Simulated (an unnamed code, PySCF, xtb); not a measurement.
Gas-phase reaction R1 + 2 R2 → P1 + 2 P2, each structure at its B3LYP-D3(BJ)/def2-SVP stationary point, reached from a drawn start (curvature not checked).
P1, C4H14Al2O2 (SMILES [CH3][Al]([CH3])[OH].[CH3][Al]([CH3])[OH]) (charge 0, multiplicity 1):
| atom | x (Å) | y (Å) | z (Å) |
|---|---|---|---|
| Al | 0.0002 | -0.0012 | -1.4342 |
| Al | 0.0003 | 0.0000 | 1.4346 |
| O | 1.2215 | 0.0185 | 0.0001 |
| H | 2.0312 | 0.5408 | -0.0001 |
| O | -1.2207 | -0.0216 | 0.0002 |
| H | -2.0300 | -0.5444 | 0.0005 |
| C | 0.0691 | 1.7240 | -2.3641 |
| H | -0.7777 | 1.8479 | -3.0623 |
| H | 0.0378 | 2.5748 | -1.6614 |
| H | 0.9869 | 1.8328 | -2.9700 |
| C | -0.0689 | -1.7253 | -2.3661 |
| H | -0.0384 | -2.5771 | -1.6646 |
| H | -0.9868 | -1.8323 | -2.9723 |
| H | 0.7777 | -1.8492 | -3.0645 |
| C | 0.0709 | 1.7261 | 2.3627 |
| H | 0.0281 | 2.5760 | 1.6597 |
| H | -0.7680 | 1.8469 | 3.0707 |
| H | 0.9954 | 1.8393 | 2.9576 |
| C | -0.0713 | -1.7235 | 2.3676 |
| H | -0.9958 | -1.8341 | 2.9629 |
| H | -0.0289 | -2.5755 | 1.6672 |
| H | 0.7675 | -1.8428 | 3.0759 |
R1, C4H16Al2N2 (SMILES [CH3][Al]([CH3])[NH2].[CH3][Al]([CH3])[NH2]) (charge 0, multiplicity 1):
| atom | x (Å) | y (Å) | z (Å) |
|---|---|---|---|
| Al | -0.0401 | -0.0009 | -1.4292 |
| Al | 0.0401 | 0.0003 | 1.4294 |
| N | 1.3672 | 0.0020 | -0.0383 |
| H | 1.9798 | 0.8198 | -0.0558 |
| H | 1.9811 | -0.8149 | -0.0551 |
| N | -1.3672 | -0.0051 | 0.0385 |
| H | -1.9830 | 0.8103 | 0.0554 |
| H | -1.9778 | -0.8244 | 0.0558 |
| C | -0.0702 | 1.7412 | -2.3466 |
| H | -0.9710 | 1.8658 | -2.9738 |
| H | -0.0564 | 2.5869 | -1.6351 |
| H | 0.7980 | 1.8733 | -3.0169 |
| C | -0.0613 | -1.7421 | -2.3486 |
| H | -0.0368 | -2.5886 | -1.6384 |
| H | -0.9647 | -1.8730 | -2.9708 |
| H | 0.8039 | -1.8665 | -3.0241 |
| C | 0.0609 | 1.7435 | 2.3451 |
| H | 0.0392 | 2.5882 | 1.6327 |
| H | -0.8061 | 1.8704 | 3.0179 |
| H | 0.9627 | 1.8750 | 2.9694 |
| C | 0.0706 | -1.7400 | 2.3501 |
| H | -0.7954 | -1.8695 | 3.0236 |
| H | 0.0531 | -2.5871 | 1.6403 |
| H | 0.9733 | -1.8648 | 2.9745 |
R2: H2O (SMILES O), charge 0, multiplicity 1.
P2: NH3 (SMILES N), charge 0, multiplicity 1.

```json
[
 {"level": "GFN2-xTB", "reaction energy (kJ/mol)": "-187.3"},
 {"level": "HF/cc-pV(D+d)Z", "reaction energy (kJ/mol)": "-116.2"},
 {"level": "HF/cc-pV(Q+d)Z", "reaction energy (kJ/mol)": "-109.9"},
 {"level": "SVWN5/def2-TZVPP", "reaction energy (kJ/mol)": "-78.8"},
 {"level": "PBE-D3(BJ)/def2-TZVPP", "reaction energy (kJ/mol)": "-74.9"},
 {"level": "BLYP-D4/def2-TZVPP", "reaction energy (kJ/mol)": "-86.2"},
 {"level": "r2SCAN-D3(BJ)/def2-TZVPP", "reaction energy (kJ/mol)": "-88.6"},
 {"level": "r2SCAN-D4/def2-TZVPP", "reaction energy (kJ/mol)": "-89.1"},
 {"level": "B3LYP/def2-TZVPP", "reaction energy (kJ/mol)": "-99.4"},
 {"level": "B3LYP-D3(BJ)/def2-TZVPP", "reaction energy (kJ/mol)": "-86.4"},
 {"level": "PBE0/def2-TZVPP", "reaction energy (kJ/mol)": "-82.2"},
 {"level": "PBE0-D3(BJ)/def2-TZVPP", "reaction energy (kJ/mol)": "-75.0"},
 {"level": "PBE0-D4/def2-TZVPP", "reaction energy (kJ/mol)": "-75.6"},
 {"level": "M06-2X/def2-TZVPP", "reaction energy (kJ/mol)": "-89.6"},
 {"level": "wB97M-V/def2-TZVPP", "reaction energy (kJ/mol)": "-88.0"},
 {"level": "MP2/cc-pV(D+d)Z", "reaction energy (kJ/mol)": "-93.0"},
 {"level": "MP2/cc-pV(Q+d)Z", "reaction energy (kJ/mol)": "-85.3"},
 {"level": "SCS-MP2/cc-pV(T+d)Z", "reaction energy (kJ/mol)": "-89.9"},
 {"level": "SCS-MP2/cc-pV(Q+d)Z", "reaction energy (kJ/mol)": "-90.3"},
 {"level": "CCSD(T)/cc-pV(D+d)Z", "reaction energy (kJ/mol)": "-94.7"}
]
```

P less R. No zero-point or thermal terms. One arrangement of each flexible species, with no search for the lowest. No counterpoise correction.

Frozen-core correlation throughout.

Run with the unnamed code with Gaussian orbitals; PySCF for M06-2X and the D3/D4 terms; xtb for the GFN methods. All values are computed, each at the level named.
